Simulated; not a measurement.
Coulomb parameter of the 4f shell of the praseodymium ion Pr+ in the model configuration [Xe] 4f1 6s1 6p2, as a second difference U = [E(n + 1) + E(n - 1) - 2 E(n)] / (1)^2 with all orbitals relaxed. "Bare": the charge of the atom changes with n. "Screened": the 6p shell takes up the change at fixed total charge, which measures U(4f,4f) + U(6p,6p) - 2 U(4f,6p). Calculated with a radial shooting solver on a logarithmic mesh with Libxc functionals: Dirac Kohn-Sham, PBE, spin-unpolarised, spherical densities, finite nucleus; open shells are shared between the two j in proportion to 2j + 1; Fermi nuclear charge, rms radius 4.8919 fm. Estimate both.

Answer. U(bare) = 16.758 eV, U(screened by 6p) = 9.452 eV, against the Slater integral F0(4f,4f) = 26.550 eV with frozen orbitals.

Time and hardware: 5 timed runs behind this took 0.2 to 0.23 s of wall time each (median 0.22 s), on one thread of Intel Xeon Platinum 8259CL. The hosts were shared, so the times are rough.
